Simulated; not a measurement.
The gradient vanishes at this geometry of RuH3 (point group C3v).

```xyz
4

Ru    -0.0054     0.0097    -0.5180
H      1.4089    -0.0453     0.1573
H     -0.6651     1.2363     0.2027
H     -0.7385    -1.2007     0.1580
```
Charge 0, spin multiplicity 2.

Question: Is this stationary point a minimum or a saddle point for PBE/def2-TZVP with def2 ECPs, unrestricted? Give the evidence from the Hessian.

Answer: Minimum. Harmonic wavenumbers (cm⁻¹): 624, 737, 737, 2086, 2086, 2141. No other multiplicity that converged ends lower. At this point <S²> = 0.75. Spin–orbit coupling is left out, which matters for heavy atoms.
